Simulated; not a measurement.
Computed with an electronic-structure code on PBE0-D4/def2-TZVP structures; ΔE is electronic, products minus reactants. CCSD(T)/CBS adds triple-zeta CCSD(T) − MP2 to the extrapolated MP2 energy (def2 sets, frozen cores). This one scheme is used for every species. DFT in def2-TZVPP. def2 core potentials past Kr. For I outer-core shells are correlated without core-valence functions, which leaves a few kJ/mol of doubt a bond. One conformer a species, not always the lowest.

Reaction (ligand exchange at a B–C bond): `CB(F)C[SiH3]` + HI → `CB(F)I` + `C[SiH3]`

`CB(F)C[SiH3]`:

Z-matrix (Å, degrees):
```
C
B 1 1.563
H 1 1.093 2 112.1
H 1 1.098 2 108.2 3 -116.9
H 1 1.091 2 113.5 3 124.5
F 2 1.339 1 117.4 3 35.1
C 2 1.554 1 125.2 3 -144.3
Si 7 1.883 2 111.0 1 87.6
H 7 1.094 2 112.0 1 -153.2
H 7 1.094 2 111.7 1 -30.1
H 8 1.487 7 110.3 2 -179.3
H 8 1.488 7 110.3 2 -59.6
H 8 1.486 7 110.7 2 60.4
```

HI:

Cartesian coordinates in Å:
```
I -0.492 -0.227 0.595
H 0.492 0.227 -0.595
```

`CB(F)I`:

Z-matrix (Å, degrees):
```
C
B 1 1.551
H 1 1.093 2 110.7
H 1 1.095 2 109.7 3 116.5
H 1 1.092 2 112.1 3 -122.5
F 2 1.315 1 122.4 3 126.6
I 2 2.149 1 121.6 3 -53.9
```

`C[SiH3]`:

Z-matrix (Å, degrees):
```
C
Si 1 1.871
H 1 1.092 2 110.8
H 1 1.092 2 110.8 3 -120.0
H 1 1.092 2 110.8 3 120.0
H 2 1.488 1 110.7 3 -179.9
H 2 1.488 1 110.7 3 -59.9
H 2 1.488 1 110.7 3 60.1
```

```
      level  ΔE (kJ/mol)
     r2SCAN        -50.9
HF/def2-SVP        -43.4
```

Question: What does CCSD(T)/CBS give? (Estimate.)

Answer: The calculation gave: -49.3 kJ/mol. The listed levels differ from it by -1.6, 5.9 kJ/mol.

Largest T1 diagnostic among the species: 0.012.

From BLYP to BHLYP (50 % exact exchange), in def2-TZVPP and without D4, ΔE moves by +4.9 kJ/mol. Leaving LDA and LC-ωPBE aside and taking each functional with its dispersion term where it has one, the values, not all of them listed here, spread over 8.2 kJ/mol, from B2PLYP to CAM-B3LYP-D4. LDA lies +7.9 kJ/mol from PBE without D4.

CCSD(T)/CBS has its own doubt, a few kJ/mol and more with outer-core shells, so smaller differences from it don't rank the levels.

Wall-clock times of runs on species here (2 to 13 atoms): PBE0-D4/def2-TZVPP single point (4 runs), 0.35 to 2.8 s each; CCSD(T)/def2-SVP single point (4 runs), 0.35 to 7 s each; LC-wPBE/def2-TZVPP single point (3 runs), 0.75 to 2.8 s each; B3LYP-D4/def2-TZVPP single point (4 runs), 0.4 to 4.1 s each; PBE0-D4/def2-TZVP relaxation (4 runs), 2 s to 2.2 min each; PBE0-D4/def2-TZVP vibrational analysis (4 runs), 3.6 s to 2.4 min each. They ran on 2 to 4 threads of Arm Neoverse V2 or Intel Xeon 6975P-C (where recorded). Some hosts were shared, so the times are rough. The program was a development build.
